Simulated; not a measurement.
Isoelectronic series with 62 electrons, all held in the configuration [Xe] 4f6 6s2, which need not be the ground one along the series. All-electron calculation, scalar-relativistic Kohn-Sham, PBE, spin-polarised, spherical densities, finite nucleus; open shells are filled with parallel spins first (spin-orbit coupling, left out, can overturn this in heavy ions); Fermi nuclear charge, rms radius of each element as measured or else 0.836 A^(1/3) + 0.57 fm. Program: a radial shooting solver on a logarithmic mesh with Libxc functionals. Total energies (hartree) and mean radii <r> (bohr):

| ion | E (hartree) | 6s down | 4f up |
|---|---|---|---|
| Sm | -10426.7492 | 4.419 | 0.9933 |
| Ho5+ | -12606.4509 | 2.422 | 0.6584 |
| Hf10+ | -15033.8108 | 1.821 | 0.5298 |
| Pb20+ | -20671.9145 | 1.261 | 0.3943 |
| Fr25+ | -23909.2763 | 1.098 | 0.3518 |
| U30+ | -27448.5379 | 0.9716 | 0.3182 |
| Bk35+ | -31313.0262 | 0.8703 | 0.2907 |
| No40+ | -35528.6387 | 0.7865 | 0.2678 |
| Bh45+ | -40130.4184 | 0.7156 | 0.2484 |
| Cn50+ | -45161.1891 | 0.6544 | 0.2316 |
| Ts55+ | -50678.7102 | 0.6007 | 0.2170 |

Estimate the row of Ir15+.

Answer. E (hartree) -17718.2917; 6s down 1.485; 4f up 0.4504.

Run times: 12 timed runs behind this took 0.28 to 0.3 s of wall time each (median 0.29 s), on one thread (processor not recorded).
